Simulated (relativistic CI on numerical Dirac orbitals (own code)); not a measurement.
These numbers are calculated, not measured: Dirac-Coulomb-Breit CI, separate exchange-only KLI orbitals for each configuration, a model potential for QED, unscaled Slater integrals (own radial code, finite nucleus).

The strongest absorption lines from the ground level of an ion, among the configurations computed and to levels below about 222 eV (vacuum wavelength in nm, gf): 7.9380 (1.1), 7.9434 (1.6), 9.7944 (9.1), 10.116 (2.7), 10.738 (8.4), 12.072 (6.1), 12.555 (1.9), 13.516 (2.3).

**Question.** Which ion is it?
A. At16+
B. Bi14+
C. Ac20+
D. At14+

**Answer.** A. At16+ has 69 electrons and the ground level 5s²5p⁶5d ²D3/2; the strongest line goes to 5s²5p⁵5d² ²D°3/2. The pattern of lines fixes the number of electrons, and along that sequence the line energies rise steadily with the charge (about as its square where n changes within one kind of shell, about linearly where n is kept but much faster in heavy ions where fine structure, which grows about as Z⁴, sets the gap, and irregularly where shells cross), which fixes Z. Configurations outside the model, such as inner-shell arrays, can give stronger lines. At this charge energies of transitions that change n are usually good to better than 1 %, and those within a shell (Δn = 0) to a few per cent.

LS names give the leading component of a level, which can be under half, so a name can repeat, a term be missing and a line seem to break the LS rules.

The run behind this took 2.1 s of wall time on one thread of AMD EPYC 7R43 (Zen 3). The host was shared, so the time is rough.
